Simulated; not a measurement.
Input:

Input:
```yaml
crystal:
  periodic: [false, false, false]
  atoms:
    - {symbol: Sb, position_ang: [0.21348782, 0.15155298, -0.00564657]}
    - {symbol: F, position_ang: [-1.38497171, -0.98317830, 0.03663131]}
    - {symbol: F, position_ang: [-1.11370954, 1.75804384, 0.09439721]}
    - {symbol: F, position_ang: [1.28891696, -1.63366576, -0.09903129]}
basis:
  gaussian:
    orbitals: def2-TZVPD
hamiltonian:
  xc: {name: BLYP}
total_charge: -1
magnetization: {spin_polarized: true, initial_magnetization: 1}
output: {forces: true}
```

**Question.** Which total energy does the run end on?

**Answer.** -540.01794 Eh (BLYP/def2-TZVPD). The basis has 176 functions.
